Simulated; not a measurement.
The bismuth ion Bi4+, configuration [Kr] 4d10 4f14 5s2 5p4 5d10 6s1 7s2 (not the ground configuration). All-electron calculation, scalar-relativistic Kohn-Sham, RPBE, spin-polarised, spherical densities, finite nucleus; open shells are filled with parallel spins first (spin-orbit coupling, left out, can overturn this in heavy ions); Fermi nuclear charge, rms radius 5.5211 fm. Program: a radial shooting solver on a logarithmic mesh with Libxc functionals.

Unscreened Slater integrals over Kohn-Sham orbitals (eV). They are taken over the spin-up orbitals. Empty in this configuration: 6p.

integral     value
F0(7s,7s)   6.8742
F0(7s,6s)   8.3091
G0(7s,6s)  0.50936
F0(7s,5d)   8.8158
G2(7s,5d)  0.51982
F0(7s,5p)   8.9701
G1(7s,5p)  0.32168
F0(7s,6p)   8.0582
G1(7s,6p)  0.99220
F0(6s,6s)   13.545
F0(6s,5d)   15.769
G2(6s,5d)   3.1585
F0(6s,5p)   16.370
G1(6s,5p)   1.4839
F0(6s,6p)   12.318
G1(6s,6p)   7.8512
F0(5d,5d)   21.524
F2(5d,5d)   11.452
F4(5d,5d)   7.7493
F0(5d,5p)   23.507
F2(5d,5p)   12.178
G1(5d,5p)   15.000
G3(5d,5p)   9.4201
F0(5d,6p)   13.774
F2(5d,6p)   4.9338
G1(5d,6p)   1.7187
G3(5d,6p)   1.5932
F0(5p,5p)   26.330
F2(5p,5p)   14.262
F0(5p,6p)   14.192
F2(5p,6p)   4.1288
G0(5p,6p)  0.75876
G2(5p,6p)   1.0547
F0(6p,6p)   11.445
F2(6p,6p)   6.2817

Derived for the open shells (J is the average intra-shell exchange parameter used in DFT+U). 5p: J = F2/5 = 2.852 eV.

The calculation behind this took 0.32 s of wall time on one thread of Arm Neoverse V2. The host was shared, so the time is rough.
